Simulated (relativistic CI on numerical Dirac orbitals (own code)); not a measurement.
# Calculated levels, Am⁷⁰⁺

Computed by Dirac-Coulomb-Breit CI, orbitals from a KLI potential per configuration, QED by a radiative potential, unscaled Slater integrals (own radial code, finite nucleus).

CI space (outside the closed core [Ne]): 3s²3p⁶3d⁷, 3s²3p⁵3d⁸, 3s²3p⁴3d⁹, 3s3p⁶3d⁸, 3p⁶3d⁹, 3s3p⁵3d⁹, 3s²3p⁶3d⁶4s, 3s²3p⁶3d⁶4p, 3s²3p⁴3d⁸4s, 3s²3p⁶3d⁶4d, 3s²3p⁵3d⁷4s, 3s²3p⁴3d⁸4p, 3s²3p⁶3d⁶4f, 3s²3p⁴3d⁸4d, 3s²3p⁵3d⁷4p, 3s3p⁵3d⁸4s, 3s²3p⁶3d⁵4s², 3s²3p⁵3d⁷4d, 3s3p⁵3d⁸4p, 3s²3p⁶3d⁵4s4p, 3s²3p⁵3d⁷4f, 3s3p⁶3d⁷4s, 3s3p⁵3d⁸4d, 3s²3p⁶3d⁶5s, 3s²3p⁶3d⁵4s4d, 3p⁶3d⁸4s, 3s²3p⁵3d⁶4s², 3s²3p⁶3d⁶5p, 3s3p⁶3d⁷4p, 3s²3p⁶3d⁶5d, 3p⁶3d⁸4p, 3s²3p⁶3d⁶5f, 3s3p⁶3d⁶4s², 3s²3p⁵3d⁷5s. Levels of other configurations are missing.

The lowest level is 3s²3p⁶3d⁷ ⁴F9/2, with 53 % of that term; Hund's rules for 3s²3p⁶3d⁷ give ⁴F with J = 9/2, in agreement.

| No. | Configuration | Term | J | E (eV) | % | Next component (%) | jj configuration (%) |
| --- | --- | --- | --- | --- | --- | --- | --- |
| 1 | 3s²3p⁶3d⁷ | ⁴F | 9/2 | 0.00 | 53 | 40 ²G | 3d5/2^3 (100) |
| 2 | 3s²3p⁶3d⁷ | ²P | 3/2 | 18.88 | 49 | 30 ²D | 3d5/2^3 (100) |
| 3 | 3s²3p⁶3d⁷ | ²D | 5/2 | 30.28 | 53 | 21 ⁴P | 3d5/2^3 (99) |
| 4 | 3s²3p⁶3d⁷ | ⁴F | 7/2 | 222.17 | 81 | 18 ²G | 3d3/2^3 3d5/2^4 (100) |
| 5 | 3s²3p⁶3d⁷ | ⁴F | 9/2 | 229.88 | 41 | 37 ²H | 3d3/2^3 3d5/2^4 (100) |
| 6 | 3s²3p⁶3d⁷ | ⁴P | 3/2 | 236.88 | 38 | 32 ²D | 3d3/2^3 3d5/2^4 (100) |
| 7 | 3s²3p⁶3d⁷ | ⁴P | 5/2 | 240.25 | 54 | 25 ²D | 3d3/2^3 3d5/2^4 (99) |
| 8 | 3s²3p⁶3d⁷ | ²H | 11/2 | 240.91 | 100 |  | 3d3/2^3 3d5/2^4 (100) |
| 9 | 3s²3p⁶3d⁷ | ²P | 1/2 | 241.09 | 52 | 48 ⁴P | 3d3/2^3 3d5/2^4 (100) |
| 10 | 3s²3p⁶3d⁷ | ²F | 7/2 | 253.05 | 63 | 34 ²G | 3d3/2^3 3d5/2^4 (100) |
| 11 | 3s²3p⁶3d⁷ | ²F | 5/2 | 258.18 | 57 | 32 ²D | 3d3/2^3 3d5/2^4 (100) |
| 12 | 3s²3p⁶3d⁷ | ²D | 3/2 | 285.47 | 89 | 7 ²P | 3d3/2^3 3d5/2^4 (99) |
| 13 | 3s²3p⁶3d⁷ | ⁴F | 5/2 | 453.42 | 70 | 26 ²D | 3d3/2^2 3d5/2^5 (100) |
| 14 | 3s²3p⁶3d⁷ | ⁴P | 3/2 | 460.12 | 37 | 36 ⁴F | 3d3/2^2 3d5/2^5 (100) |
| 15 | 3s²3p⁶3d⁷ | ²H | 9/2 | 464.37 | 55 | 38 ²G | 3d3/2^2 3d5/2^5 (100) |
| 16 | 3s²3p⁶3d⁷ | ⁴P | 1/2 | 467.67 | 52 | 48 ²P | 3d3/2^2 3d5/2^5 (100) |
| 17 | 3s²3p⁶3d⁷ | ²G | 7/2 | 468.04 | 48 | 36 ²F | 3d3/2^2 3d5/2^5 (99) |
| 18 | 3s²3p⁶3d⁷ | ²D | 5/2 | 504.55 | 63 | 23 ²F | 3d3/2^2 3d5/2^5 (100) |
| 19 | 3s²3p⁶3d⁷ | ²D | 3/2 | 693.98 | 49 | 30 ⁴F | 3d3/2 3d5/2^6 (100) |
| 20 | 3p⁵3d⁸(3F) | ⁴G° | 11/2 | 704.49 | 86 | 14 ²H° | 3p3/2^3 3d5/2^4 (99) |
| 21 | 3p⁵3d⁸(1D) | ²D° | 5/2 | 721.13 | 55 | 18 ²F° | 3p3/2^3 3d5/2^4 (100) |
| 22 | 3p⁵3d⁸(1D) | ²F° | 7/2 | 723.09 | 53 | 39 ⁴D° | 3p3/2^3 3d5/2^4 (100) |
| 23 | 3p⁵3d⁸(3F) | ⁴F° | 9/2 | 730.42 | 56 | 37 ²G° | 3p3/2^3 3d5/2^4 (100) |
| 24 | 3p⁵3d⁸(1D) | ²P° | 1/2 | 748.27 | 55 | 29 ²S° | 3p3/2^3 3d5/2^4 (99) |
| 25 | 3p⁵3d⁸(3F) | ²F° | 7/2 | 767.32 | 43 | 41 ⁴D° | 3p3/2^3 3d5/2^4 (99) |
| 26 | 3p⁵3d⁸(1S) | ²P° | 3/2 | 769.37 | 60 | 14 ⁴D° | 3p3/2^3 3d5/2^4 (99) |
| 27 | 3p⁵3d⁸(3F) | ²D° | 5/2 | 771.13 | 57 | 17 ²F° | 3p3/2^3 3d5/2^4 (99) |
| 28 | 3p⁵3d⁸(1S) | ²P° | 3/2 | 784.12 | 45 | 27 ²D° | 3p3/2^3 3d5/2^4 (99) |
| 29 | 3p⁵3d⁸(3F) | ⁴G° | 9/2 | 937.10 | 64 | 23 ²G° | 3p3/2^3 3d3/2^3 3d5/2^5 (100) |
| 30 | 3p⁵3d⁸(3F) | ⁴F° | 7/2 | 944.86 | 33 | 30 ⁴D° | 3p3/2^3 3d3/2^3 3d5/2^5 (100) |
| 31 | 3p⁵3d⁸(3P) | ⁴P° | 5/2 | 961.23 | 48 | 22 ⁴D° | 3p3/2^3 3d3/2^3 3d5/2^5 (100) |
| 32 | 3p⁵3d⁸(3F) | ²D° | 3/2 | 962.00 | 45 | 39 ⁴D° | 3p3/2^3 3d3/2^3 3d5/2^5 (99) |
| 33 | 3p⁵3d⁸(3F) | ⁴D° | 5/2 | 962.28 | 49 | 31 ²F° | 3p3/2^3 3d3/2^3 3d5/2^5 (100) |
| 34 | 3p⁵3d⁸(3P) | ²S° | 1/2 | 963.52 | 36 | 22 ⁴P° | 3p3/2^3 3d3/2^3 3d5/2^5 (100) |
| 35 | 3p⁵3d⁸(1G) | ²H° | 11/2 | 964.26 | 86 | 14 ⁴G° | 3p3/2^3 3d3/2^3 3d5/2^5 (99) |
| 36 | 3p⁵3d⁸(1G) | ²G° | 7/2 | 970.76 | 49 | 36 ²F° | 3p3/2^3 3d3/2^3 3d5/2^5 (100) |
| 37 | 3p⁵3d⁸(3P) | ⁴D° | 5/2 | 983.55 | 34 | 34 ²D° | 3p3/2^3 3d3/2^3 3d5/2^5 (98) |
| 38 | 3p⁵3d⁸(1G) | ²G° | 7/2 | 988.18 | 36 | 25 ⁴F° | 3p3/2^3 3d3/2^3 3d5/2^5 (98) |
| 39 | 3p⁵3d⁸(3P) | ⁴S° | 3/2 | 991.10 | 40 | 24 ²P° | 3p3/2^3 3d3/2^3 3d5/2^5 (99) |
| 40 | 3p⁵3d⁸(1G) | ²G° | 9/2 | 992.32 | 64 | 19 ²H° | 3p3/2^3 3d3/2^3 3d5/2^5 (100) |
| 41 | 3p⁵3d⁸(3P) | ²D° | 3/2 | 1005.49 | 55 | 16 ⁴P° | 3p3/2^3 3d3/2^3 3d5/2^5 (99) |
| 42 | 3p⁵3d⁸(1G) | ²F° | 5/2 | 1010.38 | 74 | 17 ²D° | 3p3/2^3 3d3/2^3 3d5/2^5 (100) |
| 43 | 3p⁵3d⁸(3P) | ²P° | 1/2 | 1012.40 | 65 | 26 ⁴D° | 3p3/2^3 3d3/2^3 3d5/2^5 (99) |
| 44 | 3p⁵3d⁸(3F) | ⁴D° | 3/2 | 1188.31 | 29 | 27 ⁴F° | 3p3/2^3 3d3/2^2 3d5/2^6 (100) |
| 45 | 3p⁵3d⁸(3F) | ²G° | 7/2 | 1199.35 | 37 | 29 ²F° | 3p3/2^3 3d3/2^2 3d5/2^6 (99) |

Energies count from the lowest computed level; ° marks odd parity. Percentages are summed over parent terms; the parents shown are those of the largest component, closed shells are left out there. Filled j subshells are mostly left out of the jj labels.

The mean weight of the leading LS term, summed over parents, in these 45 levels is 55 %, and that of the leading jj configuration (from the same eigenvectors) 99 %, so the LS labels are nominal.

At this charge energies of transitions that change n are usually good to better than 1 %, and those within a shell (Δn = 0) to a few per cent.

LS names give the leading component of a level, which can be under half, so a name can repeat, a term be missing and a line seem to break the LS rules.

The calculation behind this took 14 s of wall time on one thread (processor not recorded).
